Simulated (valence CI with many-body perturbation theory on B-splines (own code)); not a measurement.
# Cn⁸⁰⁺: calculated level list

Calculated by relativistic CI+MBPT: four valence electrons over a frozen Dirac-Fock core [Ar] 3d10, a basis of 11 s, 11 p, 10 d, 8 f, 5 g, 2 h functions for each j, with the one-electron correlation potential Σ1, the two-electron term Σ2, the three-electron term Σ3, Breit, model QED; selected CI, second order for the rest, scaled by the run's own slope (own B-spline code, finite nucleus).

The last digits are not significant, and no measured levels were compared; by estimate large intervals hold to a few tenths of a per cent, small ones and those within an open d or f shell to about a per cent. Among the levels kept, up to 630 cm⁻¹ of a level comes from second order outside the variational space, and about a tenth of that is noise between levels of different J, which matters for small intervals. The start configuration was taken from a lighter ion of the sequence.

Levels 46 to 90 of 173, with energies above the lowest level, (4s^2 4p1/2^2) J=0. "Leading %" is the weight of the configuration and term that name the level; weights of strongly mixed levels are sums over their largest components and can fall short. In the jj column 3d3/2^4 stands for four electrons in 3d with j = 3/2.

```csv
No.,Configuration,Term,J,E (× 10³ cm⁻¹),Leading %,Second component,Leading jj,g
46,4s.4p2.4d,1F,3,19555,27,24 % 4s.4p2.4d 3G,4s 4p1/2 4p3/2 4d3/2 (99 %),1.067
47,4s.4p2.4d,3D,1,19571,26,14 % 4s.4p2.4d 3P,4s 4p1/2 4p3/2 4d3/2 (99 %),1.110
48,4s.4p2.4d,3D,2,19595,31,17 % 4s.4p2.4d 5P,4s 4p1/2 4p3/2 4d3/2 (96 %),1.332
49,4s.4p2.4d,3D,1,19604,35,23 % 4s.4p2.4d 5P,4s 4p1/2 4p3/2 4d3/2 (99 %),1.303
50,4s.4p2.4d,3F,3,19605,26,22 % 4s.4p2.4d 3G,4s 4p1/2 4p3/2 4d3/2 (99 %),1.119
51,4s.4p2.4d,3D,1,19793,36,27 % 4s.4p2.4d 1P,4s 4p1/2 4p3/2 4d3/2 (99 %),1.006
52,4s.4p2.4d,3F,2,19809,30,18 % 4s.4p2.4d 1D,4s 4p1/2 4p3/2 4d3/2 (91 %),0.997
53,4s.4p2.4d,3P,0,19831,68,16 % 4s.4p2.4d 1S,4s 4p1/2 4p3/2 4d3/2 (84 %),
54,4s2.4d2,3F,2,20419,62,24 % 4s2.4d2 1D,4s^2 4d3/2^2 (90 %),0.791
55,4s2.4d2,3P,0,20557,57,33 % 4s2.4d2 1S,4s^2 4d3/2^2 (90 %),
56,4s.4p2.4d,5D,4,20592,46,34 % 4s.4p2.4d 5F,4s 4p1/2 4p3/2 4d5/2 (100 %),1.375
57,4s.4p2.4d,3G,5,20743,64,35 % 4s.4p2.4d 5F,4s 4p1/2 4p3/2 4d5/2 (99 %),1.255
58,4s.4p2.4d,3P,2,20749,35,17 % 4s.4p2.4d 5P,4s 4p1/2 4p3/2 4d5/2 (98 %),1.366
59,4s.4p2.4d,3F,3,20828,39,29 % 4s.4p2.4d 5P,4s 4p1/2 4p3/2 4d5/2 (99 %),1.295
60,4s.4p2.4d,3D,3,20888,62,10 % 4s.4p2.4d 5D,4s 4p1/2 4p3/2 4d5/2 (99 %),1.288
61,4s.4p2.4d,3P,1,20907,32,29 % 4s.4p2.4d 3D,4s 4p1/2 4p3/2 4d5/2 (98 %),1.158
62,4s.4p2.4d,3F,4,20924,39,37 % 4s.4p2.4d 1G,4s 4p1/2 4p3/2 4d5/2 (97 %),1.153
63,4s.4p2.4d,1D,2,20941,33,16 % 4s.4p2.4d 3F,4s 4p1/2 4p3/2 4d5/2 (97 %),1.091
64,4s.4p2.4d,3D,3,20982,42,25 % 4s.4p2.4d 3F,4s 4p1/2 4p3/2 4d5/2 (98 %),1.233
65,4s.4p2.4d,3F,4,21011,60,23 % 4s.4p2.4d 3G,4s 4p1/2 4p3/2 4d5/2 (95 %),1.179
66,4s.4p2.4d,3D,1,21027,36,23 % 4s.4p2.4d 1P,4s 4p1/2 4p3/2 4d5/2 (97 %),0.952
67,4s.4p2.4d,3S,1,21117,29,17 % 4s.4p2.4d 3D,4s 4p1/2 4p3/2 4d5/2 (98 %),1.299
68,4s.4p2.4d,3P,0,21120,53,41 % 4s.4p2.4d 1S,4s 4p1/2 4p3/2 4d5/2 (96 %),
69,4s.4p2.4d,3D,2,21135,39,26 % 4s.4p2.4d 1D,4s 4p1/2 4p3/2 4d5/2 (96 %),1.160
70,4s.4p2.4d,1F,3,21149,46,26 % 4s.4p2.4d 3F,4s 4p1/2 4p3/2 4d5/2 (96 %),1.064
71,4s.4p2.4d,3P,2,21173,44,17 % 4s.4p2.4d 3F,4s 4p1/2 4p3/2 4d5/2 (97 %),1.181
72,4p3.4d,3D°,2,21230,29,18 % 4p3.4d 3F°,4p1/2^2 4p3/2 4d3/2 (92 %),1.027
73,4p3.4d,3P°,0,21282,61,22 % 4p3.4d 5D°,4p1/2^2 4p3/2 4d3/2 (93 %),
74,4p3.4d,3D°,1,21322,35,27 % 4p3.4d 3P°,4p1/2^2 4p3/2 4d3/2 (96 %),1.067
75,4p3.4d,3F°,3,21332,27,22 % 4p3.4d 3G°,4p1/2^2 4p3/2 4d3/2 (97 %),1.061
76,4s2.4d2,3F,3,21676,48,24 % 4s2.4p.4f 3F,4s^2 4p3/2 4f5/2 (49 %),1.027
77,4s.4p.4d2,5G°,2,21681,51,35 % 4s.4p.4d2 3F°,4s 4p1/2 4d3/2^2 (96 %),0.542
78,4s2.4d2,1G,4,21694,38,26 % 4s2.4p.4f 3G,4s^2 4d3/2 4d5/2 (48 %),1.033
79,4s2.4p.4f,3F,2,21757,25,23 % 4s2.4d2 3P,4s^2 4p3/2 4f5/2 (48 %),1.011
80,4s.4p.4d2,3G°,3,21822,26,21 % 4s.4p.4d2 5G°,4s 4p1/2 4d3/2^2 (98 %),0.973
81,4s2.4d2,3F,3,21829,46,23 % 4s2.4p.4f 3F,4s^2 4p3/2 4f5/2 (49 %),1.021
82,4s2.4d2,3P,1,21830,79,16 % 4s2.4p.4f 3D,4s^2 4d3/2 4d5/2 (79 %),1.322
83,4s2.4p.4f,3D,1,21850,83,15 % 4s2.4d2 3P,4s^2 4p3/2 4f5/2 (83 %),0.650
84,4s2.4p.4f,3D,2,21856,25,24 % 4s2.4d2 3P,4s^2 4p3/2 4f5/2 (50 %),1.036
85,4s.4p.4d2,3P°,0,21963,51,40 % 4s.4p.4d2 5D°,4s 4p1/2 4d3/2^2 (94 %),
86,4s2.4d2,1G,4,21964,34,30 % 4s2.4p.4f 3G,4s^2 4p3/2 4f5/2 (48 %),1.061
87,4s.4p.4d2,3D°,1,22044,28,16 % 4s.4p.4d2 5F°,4s 4p1/2 4d3/2^2 (99 %),0.941
88,4s.4p.4d2,3D°,1,22062,31,18 % 4s.4p.4d2 5F°,4s 4p1/2 4d3/2^2 (97 %),0.910
89,4s.4p.4d2,3D°,2,22103,28,15 % 4s.4p.4d2 5F°,4s 4p1/2 4d3/2^2 (96 %),1.123
90,4s2.4p.4f,3G,5,22226,99,,4s^2 4p3/2 4f7/2 (99 %),1.188
```

Where two levels of one J and parity lie close, their mixing, g and order are uncertain.

Run time: the calculation behind this took 2.4 min of wall time on one thread of Arm Neoverse V2. The host was shared, so the time is rough.
